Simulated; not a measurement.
Task: The livermorium ion Lv11+ is in [Rn] 5f14 6d5. Method: non-relativistic Kohn-Sham, PBE, spin-polarised, spherical densities, point nucleus; computed with a radial shooting solver on a logarithmic mesh with Libxc functionals. Open shells are filled with parallel spins first. One electron is removed from 5f, 6p, 6d, 6s in turn, with full relaxation. Which removal costs least, and what does each cost?

Result: 6d 188.60 eV; 6p 239.54 eV; 6s 272.19 eV; 5f 329.93 eV. The 6d electron leaves first.

Run times: 5 timed runs behind this took 0.27 to 0.28 s of wall time each (median 0.28 s), on one thread (processor not recorded).
